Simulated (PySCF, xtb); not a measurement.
Ga(H)(Cl)2(OH2) (Cl₂GaH₃O), SMILES O.[Cl][GaH][Cl] (of its parts, which are bonded in the computed structure), neutral, multiplicity 1.

Harmonic wavenumbers (cm⁻¹) from GFN2-xTB (xtb 6.7.1) at its own minimum, in rising order: 68, 86, 98, 112, 223, 229, 278, 346, 388, 476, 526, 1422, 1741, 3522, 3527.

What does B3LYP-D3(BJ)/def2-SVP in PySCF give at its own minimum? (An estimate is asked for; the answer gives what the named calculation found.)

111, 125, 155, 269, 313, 385, 400, 539, 593, 610, 678, 1603, 2039, 3698, 3784. Paired by order, the mean absolute difference is 151 cm⁻¹ and the zero-point energies are 18.6 and 21.9 kcal/mol.
